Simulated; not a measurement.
Neutral moscovium, configuration [Rn] 5f14 6d9 7s2 7p3 7d1 (a chosen configuration; the ground configuration is not known). Calculated with a radial shooting solver on a logarithmic mesh with Libxc functionals: non-relativistic Kohn-Sham, exchange-only LDA, spin-polarised, spherical densities, point nucleus; open shells are filled with parallel spins first (spin-orbit coupling, left out, can overturn this in heavy ions); relativity is left out, which matters for an element this heavy.

Normalised radial functions P(r) = r R(r), r in bohr:

r,6p down,6d down,7p down
0.0007346,0.0010,0.0000,0.0003
0.001036,0.0020,0.0000,0.0007
0.001462,0.0038,0.0000,0.0013
0.002078,0.0074,0.0001,0.0025
0.002932,0.0141,0.0003,0.0048
0.004135,0.0261,0.0008,0.0089
0.005833,0.0469,0.0021,0.0160
0.008294,0.0818,0.0055,0.0279
0.0117,0.1319,0.0136,0.0450
0.0165,0.1926,0.0318,0.0657
0.02328,0.2394,0.0688,0.0817
0.03284,0.2194,0.1332,0.0748
0.04669,0.0663,0.2204,0.0225
0.06586,-0.1904,0.2731,-0.0651
0.0929,-0.3329,0.1863,-0.1133
0.131,-0.0764,-0.0952,-0.0250
0.1863,0.3963,-0.3594,0.1357
0.2628,0.2760,-0.1749,0.0900
0.3708,-0.4572,0.3714,-0.1602
0.523,-0.5041,0.4663,-0.1533
0.7436,0.5183,-0.2478,0.2077
1.049,1.1394,-0.9223,0.2978
1.48,0.7908,-0.9076,-0.1194
2.087,0.2591,-0.4789,-0.5713
2.968,0.0367,-0.1380,-0.6359
4.186,0.0021,-0.0212,-0.3996
5.905,0.0000,-0.0014,-0.1562
8.329,0.0000,0.0000,-0.0365
11.84,0.0000,0.0000,-0.0043
16.71,0.0000,0.0000,-0.0002
23.57,0.0000,0.0000,0.0000

6p down: eigenvalue -81.193 eV, 4 radial nodes at r = 0.0514, 0.138, 0.302, 0.634 bohr, <r> = 1.16 bohr, 90 % of the charge inside 1.63 bohr. 6d down: eigenvalue -32.994 eV, 3 radial nodes at r = 0.119, 0.295, 0.673 bohr, <r> = 1.39 bohr, 90 % of the charge inside 2.02 bohr. 7p down (empty): eigenvalue -4.892 eV, 5 radial nodes at r = 0.0514, 0.138, 0.299, 0.615, 1.37 bohr, <r> = 3.08 bohr, 90 % of the charge inside 4.54 bohr.

Timing: the run behind this took 0.3 s of wall time on one thread (processor not recorded).
